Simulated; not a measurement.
This geometry of CH$_{5}$AlF$_{2}$ (9 atoms, charge 0, multiplicity 1) is a first-order saddle point.

Computed with RKS BHLYP/6-31G*.

```xyz
9
Properties=species:S:1:pos:R:3
Al -0.054 -0.161 0.034
H -0.114 -0.118 1.733
F 1.379 0.420 -0.526
C -1.705 0.008 -0.956
H -2.536 -0.480 -0.450
H -1.977 1.053 -1.096
H -1.617 -0.435 -1.947
F 0.284 -1.913 0.665
H 0.145 -1.273 1.504
```

Which two structures does it join? (They come from a converged band through this point; their orientation in space is the band's.)

Bonds broken: Al1–H2, F8–H9. Bonds formed: H2–H9. CH5AlF2 becomes CH3AlF2 + H2.

First end point:

```xyz
9
Properties=species:S:1:pos:R:3
Al -0.113 0.058 0.156
H -0.148 0.329 1.730
F 1.356 0.358 -0.547
C -1.709 0.029 -0.956
H -2.543 -0.463 -0.457
H -2.036 1.040 -1.195
H -1.543 -0.481 -1.903
F 0.203 -1.906 0.604
H 0.340 -1.862 1.530
```

Last end point:

```xyz
9
Properties=species:S:1:pos:R:3
Al 0.070 -0.709 -0.477
H -0.176 0.191 2.105
F 1.432 0.157 -0.769
C -1.676 -0.062 -0.990
H -2.438 -0.831 -0.891
H -1.972 0.779 -0.364
H -1.681 0.291 -2.019
F 0.303 -2.181 0.212
H -0.057 -0.534 2.154
```

How far does it lie above each of them?

3.8 kcal/mol above the first and 37.3 kcal/mol above the second. This is the barrier of this one path; another mechanism may lie lower. The orbitals stay closed-shell, which can raise the energy where a bond breaks towards radicals; this wasn't checked here.

Run time: 3.7 min on 1 thread of Arm Neoverse V2 (shared host), peak memory 0.14 GiB.
